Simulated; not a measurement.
Bk29+, 68 electrons, occupied as [Xe] 4f14.

Calculated with a radial shooting solver on a logarithmic mesh with Libxc functionals: Dirac Kohn-Sham, BLYP, spin-unpolarised, spherical densities, point nucleus.

Energy parts (hartree):
total: -31883.3631
kinetic: 40530.6141
electron-nucleus: -81578.5298
Hartree: 9662.6570
exchange-correlation: -498.1044

Orbitals (lengths in bohr, moments of r in powers of bohr; r(max) is where P^2 peaks):
1s1/2: occ. 2; eigenvalue (hartree) -4881.851; r(max) 0.007332; <r> 0.01257; <1/r> 136.2
2s1/2: occ. 2; eigenvalue (hartree) -954.8419; r(max) 0.04462; <r> 0.05192; <1/r> 34.82
2p1/2: occ. 2; eigenvalue (hartree) -922.9232; r(max) 0.03136; <r> 0.04174; <1/r> 34.65
2p3/2: occ. 4; eigenvalue (hartree) -739.0005; r(max) 0.04098; <r> 0.05269; <1/r> 24.24
3s1/2: occ. 2; eigenvalue (hartree) -266.8820; r(max) 0.1263; <r> 0.1355; <1/r> 12.58
3p1/2: occ. 2; eigenvalue (hartree) -252.4836; r(max) 0.1166; <r> 0.1269; <1/r> 12.45
3p3/2: occ. 4; eigenvalue (hartree) -209.4041; r(max) 0.1355; <r> 0.1464; <1/r> 9.691
3d3/2: occ. 4; eigenvalue (hartree) -187.3059; r(max) 0.1037; <r> 0.1258; <1/r> 9.596
3d5/2: occ. 6; eigenvalue (hartree) -178.8405; r(max) 0.1087; <r> 0.1315; <1/r> 9.073
4s1/2: occ. 2; eigenvalue (hartree) -90.98224; r(max) 0.2797; <r> 0.2917; <1/r> 5.424
4p1/2: occ. 2; eigenvalue (hartree) -84.40140; r(max) 0.2751; <r> 0.2890; <1/r> 5.307
4p3/2: occ. 4; eigenvalue (hartree) -72.69582; r(max) 0.3108; <r> 0.3258; <1/r> 4.362
4d3/2: occ. 4; eigenvalue (hartree) -62.43337; r(max) 0.2972; <r> 0.3193; <1/r> 4.196
4d5/2: occ. 6; eigenvalue (hartree) -60.30137; r(max) 0.3071; <r> 0.3298; <1/r> 4.013
4f5/2: occ. 6; eigenvalue (hartree) -46.81765; r(max) 0.2565; <r> 0.3113; <1/r> 3.784
4f7/2: occ. 8; eigenvalue (hartree) -46.22462; r(max) 0.2607; <r> 0.3162; <1/r> 3.716
5s1/2: occ. 2; eigenvalue (hartree) -40.80165; r(max) 0.5584; <r> 0.5684; <1/r> 2.602
5p1/2: occ. 2; eigenvalue (hartree) -37.99052; r(max) 0.5679; <r> 0.5801; <1/r> 2.512
5p3/2: occ. 4; eigenvalue (hartree) -34.43018; r(max) 0.6285; <r> 0.6373; <1/r> 2.185
5d3/2: occ. 0; eigenvalue (hartree) -30.11976; r(max) 0.6500; <r> 0.6638; <1/r> 2.048
5d5/2: occ. 0; eigenvalue (hartree) -29.48171; r(max) 0.6665; <r> 0.6791; <1/r> 1.988
6s1/2: occ. 0; eigenvalue (hartree) -23.37224; r(max) 0.9894; <r> 0.9675; <1/r> 1.496

The highest occupied level is 5p3/2 at -936.89 eV. Summed over all electrons, <r^2> = 7.369 bohr^2, which gives a Langevin (diamagnetic) susceptibility term of -5.84 x 10^-6 cm^3/mol. For comparison, the ionisation energy in NIST's Atomic Spectra Database is 960 eV (theoretical). In exact Kohn-Sham theory the highest level is minus the ionisation energy, but local and semilocal functionals leave it too shallow, through self-interaction and a potential that decays too fast; potentials with the right tail come closer. The density falls to 0.001 e/bohr^3 at r = 1.43 bohr.

Time and hardware: the run behind this needed 0.14 s (wall time) on one thread (processor not recorded).
